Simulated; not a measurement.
Spin states of ReCl3, started trigonal planar. Each multiplicity (1, 3, 5) was relaxed separately from this start (or a copy with other small noise):

```xyz
4

Re    -0.0286    -0.0115    -0.0191
Cl     2.5353    -0.0140     0.0297
Cl    -1.2890     2.2541     0.0029
Cl    -1.2177    -2.2287    -0.0135
```

Charge 0. Energies are electronic, without zero-point terms. Only these multiplicities were tried. The multiplicity alone is fixed; the spatial state is the one that the search reached.

Which multiplicity is lowest with PBE0/def2-TZVP with def2 ECPs (unrestricted), and by how much?

Quintet < triplet < broken-symmetry M_S = 0 state. The quintet lies lowest; the triplet follows 9.5 kcal/mol above it.

| state | ΔE (kcal/mol) | <S²> | point group | bonding | Hessian |
|---|---|---|---|---|---|
| broken-symmetry M_S = 0 state | 16.8 | 1.26 | C2v | same bonds, trigonal planar | minimum |
| triplet | 9.5 | 2.01 | D3h | same bonds, trigonal planar | minimum |
| quintet | 0.0 | 6.02 | C2v | same bonds, planar with angles of 94°, 133° and 133° | minimum |

- broken-symmetry M_S = 0 state: distances Re1–Cl2 2.188 Å, Re1–Cl3 2.191 Å, Re1–Cl4 2.191 Å; angles at Re1 118, 118, 123°.
- triplet: distances Re1–Cl2 2.183 Å, Re1–Cl3 2.183 Å, Re1–Cl4 2.183 Å; angles at Re1 120, 120, 120°.
- quintet: distances Re1–Cl2 2.250 Å, Re1–Cl3 2.253 Å, Re1–Cl4 2.251 Å; angles at Re1 94, 133, 133°.

Spin–orbit coupling is left out, which matters for heavy atoms.
broken-symmetry M_S = 0 state: With <S²> = 1.26, this M_S = 0 solution mixes singlet and higher spin states and is not a pure singlet.
